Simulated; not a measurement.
Reactions of `N#[C][GaH][F]`.

Program: an electronic-structure code. Geometries: PBE0-D4/def2-TZVP. ΔE: electronic, gas phase. CBS: MP2 limit from def2 TZ/QZ plus the TZ coupled-cluster correction, frozen cores. This one scheme is used for every species. Functionals use def2-TZVPP. Elements past krypton have def2 core potentials. For Ga, I, Se outer-core shells are correlated without core-valence functions, which leaves a few kJ/mol of doubt a bond. Scalar relativity is left out up to krypton. Each species was taken in one conformer, which may not be the lowest.

| reaction | PBE0-D4 (kcal/mol) | MP2/CBS(def2) (kcal/mol) | CCSD/CBS(def2) (kcal/mol) | ωB97M-V (kcal/mol) | CCSD(T)/CBS(def2) (kcal/mol) |
| --- | --- | --- | --- | --- | --- |
| `N#[C][GaH][F]` + `BNC(C)=O` → `B[NH][GaH][F]` + `CC(=O)C#N` | 5.8 | 4.0 | 5.3 | 6.5 | 4.8 |
| `N#[C][GaH][F]` + `C[SeH]` → `C[Se][GaH][F]` + `C#N` | -17.8 | -17.9 | -16.8 | -16.0 | -17.2 |
| `N#[C][GaH][F]` + `FC1(Cl)O[SiH2]1` → `N#[C][Ga]([F])[F]` + `ClC1O[SiH2]1` | -28.2 | -33.5 | -31.6 | -28.4 | -31.3 |
| `N#[C][GaH][F]` + `C[SeH]` → `C[Se]C#N` + `[F][GaH2]` | 12.8 | 14.7 | 16.2 | 14.6 | 15.4 |
| `N#[C][GaH][F]` + `FBF` → `N#CB(F)F` + `[F][GaH2]` | 2.1 | 4.9 | 4.4 | 2.9 | 4.3 |
| `N#[C][GaH][F]` + H₂ → `[F][GaH2]` + `C#N` | 3.9 | 6.7 | 4.3 | 4.3 | 5.2 |
| `N#[C][GaH][F]` + H–F → `[F][GaH][F]` + `C#N` | -11.2 | -10.7 | -11.1 | -12.3 | -10.8 |
| `N#[C][GaH][F]` + H₂S → `[F][GaH][SH]` + `C#N` | -14.6 | -14.2 | -13.4 | -13.2 | -13.7 |
| `N#[C][GaH][F]` + HI → `[F][GaH][I]` + `C#N` | -23.2 | -24.0 | -22.6 | -21.7 | -22.6 |
| `N#[C][GaH][F]` + H₂O → `N#[C][GaH][OH]` + H–F | 5.5 | 4.2 | 5.0 | 6.2 | 4.6 |

Largest T1 diagnostic: 0.015, for `N#[C][GaH][OH]`.

Wall-clock times of runs on species here (2 to 11 atoms): PBE0-D4/def2-TZVPP single point (23 runs), 0.05 to 3.9 s each on 2 to 4 threads; PBE0-D4/def2-TZVP vibrational analysis (22 runs), 0.15 s to 2.4 min each on 2 to 4 threads, plus one NVIDIA H100 GPU for 2 of the runs. They ran on various AMD EPYC and Arm Neoverse processors (where recorded). Some hosts and some GPUs were shared, so the times are rough. The program was a development build.
